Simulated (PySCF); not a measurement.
## Computed structure and properties of [Lr(PH3)]3+

System: [Lr(PH3)]3+ (singlet); start: template (C3v). Method: PySCF 2.14.0, RKS PBE0, Lr Stuttgart RSC 1997 with ECP60, P def2-SVP, H def2-SVP; non-relativistic Hamiltonian with scalar-relativistic core potentials where named; density fitting; no spin-orbit coupling.

Input of the relaxation:

```python
mol = gto.M(atom='''
Lr    -0.00000    -0.00000    -0.33527
P      0.00000     0.00000     2.51873
H      1.21001    -0.00000     3.26193
H     -0.60500     1.04790     3.26193
H     -0.60501    -1.04789     3.26193''',
    basis={'Lr': 'Stuttgart RSC 1997', 'P': 'def2-SVP', 'H': 'def2-SVP'},
    ecp={'Lr': 'Stuttgart RSC 1997'},
    charge=3, spin=0)
mf = dft.RKS(mol, xc='PBE0')
mf.grids.atom_grid = (50, 194)  # f atoms: unpruned, at least (60, 302)
mf = mf.density_fit()  # fitting sets: Lr AutoAux, P def2-universal-JKFIT, H def2-universal-JKFIT
mf.conv_tol = 1e-08; mf.max_cycle = 55
mf.kernel(dm0)  # dm0: converged density of the start geometry
# quasi-Newton relaxation in Cartesian coordinates to a largest gradient under 0.00045 Eh/bohr, steps kept in the point group
```

Run from Python with OMP_NUM_THREADS=2; the lines above give its settings. Where DIIS fails, smearing, a level shift and second-order steps follow.
It took 31 s on 2 threads of Arm Neoverse V1, on a shared host, from the converged density of the start.

Course of the relaxation:

```json
{"step": "0", "energy above end (eV)": "0.4176", "largest force component within the symmetry (eV/Å)": "1.429"}
{"step": "1", "energy above end (eV)": "0.0812", "largest force component within the symmetry (eV/Å)": "1.137"}
{"step": "2", "energy above end (eV)": "0.0111", "largest force component within the symmetry (eV/Å)": "0.500"}
{"step": "3", "energy above end (eV)": "0.0013", "largest force component within the symmetry (eV/Å)": "0.172"}
{"step": "4", "energy above end (eV)": "0.0000", "largest force component within the symmetry (eV/Å)": "0.017"}
{"step": "5", "energy above end (eV)": "0.0000", "largest force component within the symmetry (eV/Å)": "0.010"}
```

Relaxed geometry (C3v):

```xyz
5

Lr    0.0000    0.0000   -0.1789
P     0.0000    0.0000    2.6848
H     1.3486    0.0000    3.1545
H    -0.6743    1.1679    3.1545
H    -0.6743   -1.1679    3.1545
```

```json
{"contact": "Lr1–P2 (PH3)", "Å": "2.864"}
```

On the finer grid (75, 302):

```yaml
HOMO: -25.04 eV
LUMO: -20.29 eV
Dipole_about_the_centre_of_mass: 6.83 D
Set_of_Mulliken_populations_of_Lr1_outside_the_core_potential: s 4.50, p 12.07, d 10.20, f 14.01
D3_BJ_dispersion_energy_not_in_the_energies: -0.102 eV
```

| atom | Mulliken (e) | Löwdin (e) | spin (e) |
| --- | --- | --- | --- |
| Lr1 | 2.22 | 1.85 | 0.00 |
| P2 | -0.03 | 0.73 | 0.00 |
| H3 | 0.27 | 0.14 | 0.00 |
| H4 | 0.27 | 0.14 | 0.00 |
| H5 | 0.27 | 0.14 | 0.00 |

A rough frequency check found all modes real, so this is a minimum.

Taking off one PH3 (charge 0, singlet; the rest: singlet) in vacuum, both parts rigid, costs 6.84 eV; the small basis without counterpoise inflates it. Parting with an electron moved from the ligand to the metal can be far cheaper, even downhill.

Rigid scan of PH3 along the line from its metal:

distance to P2 (Å), energy (eV) and a bar:
```
     2.56      0.316 ##############################
     2.66      0.125 ############
     2.76      0.028 ###
     2.86      0.000 
     2.96      0.020 ##
     3.06      0.072 #######
     3.26      0.225 #####################
```

One start shape was tried, so this needn't be the lowest isomer.

No other spin state of this charge was computed.
